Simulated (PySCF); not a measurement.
CH2I (SMILES [CH2]I), doublet, geometry from GFN2-xTB (all electrons, no relativity). Base run: PySCF with BLYP/6-311G**.

PySCF was given this input:
```python
from pyscf import gto, scf, dft

mol = gto.Mole()
mol.atom = '''
    C    -1.76238477   -0.01833772    0.07881161
    I     0.28516808    0.00308136   -0.00770438
    H    -2.28046389    0.90745591   -0.05339585
    H    -2.25913562   -0.96074191   -0.01114158
'''
mol.basis = '6-311g**'
mol.spin = 1
mol.verbose = 4
mol.build()

mf = dft.UKS(mol)
mf.xc = 'blyp'
mf.kernel()
```

Each row names what was changed in the base input (with any setting that the change needs).

```tsv
change	ΔE vs base (kcal/mol)	<S^2>	SCF cycles	dipole (D)
base	0.000	0.753	12	0.64
charge = 0; multiplicity = 4	[?]	[?]	13	[?]
reference = restricted open-shell	0.68	0.750	13	0.63
charge = 2; multiplicity = 2; reference = restricted open-shell	576.4	0.750	13	-
charge = 0; multiplicity = 4; reference = restricted open-shell	113.8	3.750	18	0.21
charge = -1; multiplicity = 1	3.38	0.000	12	-
charge = 0; multiplicity = 6; reference = restricted open-shell	[?]	8.750	23	[?]
charge = 2; multiplicity = 2	575.9	0.759	15	-
charge = 1; multiplicity = 3	228.8	2.003	13	-
charge = 1; multiplicity = 1	188.6	0.000	12	-
charge = 0; multiplicity = 6	330.7	8.753	14	5.75
```

Q: What belongs in the gaps?

A: 
- charge = 0; multiplicity = 4, ΔE vs base (kcal/mol): 112.8
- charge = 0; multiplicity = 4, <S^2>: 3.754
- charge = 0; multiplicity = 4, dipole (D): 0.22
- charge = 0; multiplicity = 6; reference = restricted open-shell, ΔE vs base (kcal/mol): 331.7
- charge = 0; multiplicity = 6; reference = restricted open-shell, dipole (D): 5.74

Open shells are given as the SCF converged; they aren't shown to be the lowest states, and a large step between rows can be another state.

All states are at the same geometry, so the differences are vertical. Another spin state of an ion may lie lower. Anions depend strongly on diffuse functions, and one that lies above the neutral species isn't bound at this level. A row whose <S^2> is well above S(S+1) is a mixture of spin states.
